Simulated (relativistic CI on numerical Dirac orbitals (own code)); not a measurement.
**Line list: Electric-dipole lines, Lr98+**

Calculated at this level of theory: Dirac-Coulomb-Breit CI, orbitals from a KLI potential per configuration, model QED (radiative potential, 1s self-energy scaled to tabulated hydrogen-like ionisation energies), unscaled Slater integrals (own radial code, finite nucleus).

Configuration list (outside the closed core 1s2): 2s2 2p, 2s 2p2, 2p3, 2s2 3s, 2s2 3p, 2s2 3d, 2p2 3s, 2p2 3p, 2p2 3d, 2s 2p 3s, 2s 2p 3p, 2s 2p 3d, 2s2 4s, 2s2 4p, 2s2 4d, 2s2 4f. Levels of other configurations are missing.

| λ vac (Å) | Lower | Upper | A (s⁻¹) | log gf | S velocity/length |
| --- | --- | --- | --- | --- | --- |
| 0.4643 | 2s 2p2 2D_3/2 [6] | 2s 2p 3d 2F°_5/2 [79] | 6.64e+15 | 0.11 | 1.00 |
| 0.4643 | 2s2 2p 2P°_1/2 [1] | 2s2 3d 2D_3/2 [27] | 6.80e+15 | -0.06 | 1.00 |
| 0.4645 | 2s 2p2 2D_5/2 [5] | 2s 2p 3d 2F°_7/2 [72] | 6.81e+15 | 0.25 | 1.00 |
| 0.4647 | 2p3 2D°_5/2 [13] | 2p2 3d 2F_7/2 [121] | 6.66e+15 | 0.24 | 1.00 |
| 0.4665 | 2s 2p2 4P_1/2 [2] | 2s 2p 3d 2P°_3/2 [34] | 7.91e+15 | 0.01 | 0.99 |
| 0.4670 | 2p3 2P°_3/2 [8] | 2p2 3d 2D_5/2 [95] | 8.69e+15 | 0.23 | 0.99 |
| 0.6217 | 2s 2p2 4P_5/2 [9] | 2s 2p 3d 4D°_7/2 [94] | 8.41e+15 | 0.59 | 1.00 |
| 0.6218 | 2s 2p2 4P_5/2 [9] | 2s 2p 3d 2D°_5/2 [93] | 4.58e+15 | 0.20 | 1.00 |
| 0.6219 | 2s2 2p 2P°_3/2 [3] | 2s2 3d 2D_5/2 [36] | 6.25e+15 | 0.34 | 1.00 |
| 0.6228 | 2s 2p2 2P_3/2 [11] | 2s 2p 3d 2D°_5/2 [101] | 8.87e+15 | 0.49 | 1.00 |
| 0.6228 | 2s 2p2 4P_3/2 [4] | 2s 2p 3d 4P°_5/2 [38] | 5.55e+15 | 0.29 | 1.00 |
| 0.6229 | 2s 2p2 2D_5/2 [5] | 2s 2p 3d 2F°_7/2 [39] | 6.22e+15 | 0.46 | 1.00 |
| 0.6242 | 2p3 4S°_3/2 [12] | 2p2 3d 2D_5/2 [107] | 7.63e+15 | 0.43 | 1.00 |
| 0.6245 | 2p3 2D°_5/2 [13] | 2p2 3d 2F_7/2 [108] | 9.93e+15 | 0.67 | 1.00 |
| 0.6265 | 2p3 2P°_3/2 [8] | 2p2 3d 2D_5/2 [43] | 6.17e+15 | 0.34 | 1.00 |
| 0.6265 | 2s 2p2 2D_3/2 [6] | 2s 2p 3d 2F°_5/2 [40] | 4.86e+15 | 0.23 | 1.00 |
| 1.5887 | 2s2 2p 2P°_3/2 [3] | 2s 2p2 2P_3/2 [11] | 6.71e+14 | 0.01 | 1.02 |
| 1.5959 | 2s2 2p 2P°_1/2 [1] | 2s 2p2 2D_3/2 [6] | 4.37e+14 | -0.18 | 1.03 |
| 1.7539 | 2s2 3d 2D_3/2 [27] | 2s2 4f 2F°_5/2 [65] | 1.26e+15 | 0.54 | 0.99 |
| 1.8560 | 2s2 3d 2D_5/2 [36] | 2s2 4f 2F°_7/2 [66] | 1.28e+15 | 0.72 | 0.99 |

Terms are leading LS components. Brackets give the number of a level in order of energy, since labels repeat. The list gives strong lines, with weight on those to low levels, among the lowest 126 of 132 levels, so that lines to higher ones, which can be the strongest, are missing. Levels whose partners in the same complex of configurations lie outside the list can be far off, and so can their lines. Rates are taken at the computed energies, electric ones in the length gauge. A velocity-to-length ratio far from 1 marks an uncertain rate.

At this charge energies of transitions that change n are usually good to better than 1 %, and those within a shell (Δn = 0) to a few per cent.

LS names give the leading component of a level, which can be under half, so a name can repeat, a term be missing and a line seem to break the LS rules.

Cost: the calculation behind this took 0.44 s of wall time on one thread (processor not recorded).
